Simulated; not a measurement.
Reactions of CH7BSSi, SMILES `CB([SiH3])S`.

Isolated molecules relaxed with PBE0-D4/def2-TZVP; ΔE leaves out vibrations. CCSD(T)/CBS adds triple-zeta CCSD(T) − MP2 to the extrapolated MP2 energy (def2 sets, frozen cores). This one scheme is used for every species. Each species was taken in one conformer, which may not be the lowest.

Question: Order these by ΔE at CCSD(T)/CBS, lowest first. (Best estimate.)
A. `CB([SiH3])S` + HCl → `CB([SiH3])Cl` + H₂S
B. `CB([SiH3])S` + H₂ → `CB[SiH3]` + H₂S
C. `CB([SiH3])S` + CH₃NH₂ → `CNB(C)[SiH3]` + H₂S
D. `CB([SiH3])S` → `[SiH3]CBS`
E. `CB([SiH3])S` → `BC[SiH2]S`
F. `CB([SiH3])S` + `[SH][AlH][SH]` → `[SiH3][S][AlH][SH]` + `CBS`
G. `CB([SiH3])S` + BH₃ → `BB([SiH3])S` + CH₄
H. `CB([SiH3])S` + H₂O → `CB(O)S` + SiH₄

Answer: H (-130.1 kJ/mol), F (-76.1 kJ/mol), C (-48.9 kJ/mol), D (-23.0 kJ/mol), G (-8.8 kJ/mol), A (+0.9 kJ/mol), E (+13.7 kJ/mol), B (+85.3 kJ/mol).

Largest T1 diagnostic: 0.016, for `BB([SiH3])S`.

Wall times of runs on species here: PBE0-D4/def2-TZVP vibrational analysis (19 runs), 0.15 s to 7.9 min each. They ran on 2 to 4 threads of AMD EPYC 7R32 or Arm Neoverse V1 (where recorded). Some shared hosts; development build.
